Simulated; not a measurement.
A barrier at the coupled-cluster level

Start structure (SiH2Cl2O2, singlet), relaxed at PBE0-D4/def2-TZVP:

Si1  (0.096, 0.170, 0.208)
O2  (-0.760, 0.191, -1.170)
O3  (1.376, -0.796, 0.017)
H4  (1.222, -1.679, -0.325)
Cl5  (0.817, 1.999, 0.694)
Cl6  (-1.113, -0.458, 1.731)
H7  (-1.639, 0.574, -1.155)
(Å)

The step: SiH₂Cl₂O₂ ([OH][Si]([OH])([Cl])[Cl]) → SiCl₂O ([O][Si]([Cl])[Cl]) + H₂O (still joined by a long Si–O bond); bonds formed: O2–H4; bonds broken: O3–H4; bonds weakened to dative contacts: Si1–O2. Computed with an electronic-structure code (basis: def2-TZVPP and def2-QZVPP); correlated methods freeze the cores. Extrapolation: Hartree–Fock as exp(−7.88 √X), correlation as X^−2.97. Energies below are by CCSD(T) at an estimated basis limit (MP2 extrapolated from triple and quadruple zeta, plus CCSD(T) − MP2 in triple zeta).

Task: What are the electronic barrier and the energy of the step, from the start structure to the end structure? (To be estimated.)

Result: The calculation gives: Barrier 228.4 kJ/mol; step energy 209.8 kJ/mol (uphill); reverse barrier, their difference, 18.7 kJ/mol. Barrier and step energy count from the start structure, the reverse barrier from the end structure.

The saddle point: One imaginary mode of 774i cm⁻¹.
```csv
pair,start (Å),saddle (Å),end (Å)
O2–H4,2.85,1.09,0.97
Si1–O2,1.62,1.83,1.91
O3–H4,0.96,1.53,2.34
```

Zero-point energy (harmonic, PBE0-D4): ZPE is 85.0 kJ/mol at the start and 79.2 kJ/mol at the saddle, so the barrier goes from 228.4 to 222.6 kJ/mol.

First-order rate constant out of the start structure at 498 K by transition-state theory, with harmonic vibrational free energies alone and no tunnelling: ΔA‡ = 228.9 kJ/mol, so k = (kB T/h) exp(−ΔA‡/kB T) ≈ 10^-11 s⁻¹ (an order of magnitude at best: rotation, the number of equivalent paths and anharmonicity are left out).

The T1 diagnostic stays at or below 0.014.

Labels in which every atom is bracketed show which atoms are joined, not bond orders.

For scale, one of the runs: CCSD(T)/def2-TZVPP, 216 basis functions, launched by `dft run in.yaml --threads 4 --pin off --events-out ev --progress --plain --max-ram 9574MiB`. The run took 86 s on 4 CPU threads of an Arm Neoverse V1 (shared host), with 3 GiB of host memory at its peak.
